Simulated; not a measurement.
Input:

Input:
```yaml
crystal:
  periodic: [false, false, false]
  atoms:
    - {symbol: C, position_ang: [-2.67209312, -0.62425138, -0.35154875]}
    - {symbol: C, position_ang: [-1.45613813, 0.05459379, 0.27227649]}
    - {symbol: C, position_ang: [-0.18697092, -0.15340598, -0.55158460]}
    - {symbol: C, position_ang: [1.05179778, 0.51320877, 0.05915452]}
    - {symbol: C, position_ang: [2.25579131, 0.37315127, -0.79546095]}
    - {symbol: O, position_ang: [1.25394354, -0.09781658, 1.34215466]}
    - {symbol: H, position_ang: [-2.51958755, -1.70309509, -0.43384093]}
    - {symbol: H, position_ang: [-3.56953010, -0.46101952, 0.24806397]}
    - {symbol: H, position_ang: [-2.86856991, -0.24140437, -1.35629713]}
    - {symbol: H, position_ang: [-1.29158716, -0.32639311, 1.28134334]}
    - {symbol: H, position_ang: [-1.64531925, 1.12856804, 0.37275820]}
    - {symbol: H, position_ang: [-0.32940499, 0.24580255, -1.55999327]}
    - {symbol: H, position_ang: [0.02248249, -1.22205192, -0.65742579]}
    - {symbol: H, position_ang: [0.82505537, 1.58108977, 0.19561170]}
    - {symbol: H, position_ang: [2.51443957, 1.12859476, -1.52456288]}
    - {symbol: H, position_ang: [2.79440729, -0.56579235, -0.80240885]}
    - {symbol: H, position_ang: [2.08174420, 0.23845490, 1.70249391]}
basis:
  gaussian:
    orbitals: def2-TZVPD
hamiltonian:
  xc: {name: wB97X-V}
magnetization: {spin_polarized: true, initial_magnetization: 1}
output: {forces: true}
```

Question: What final total energy does it print?

Answer: -272.33702 Eh (wB97X-V/def2-TZVPD). The basis has 324 functions.
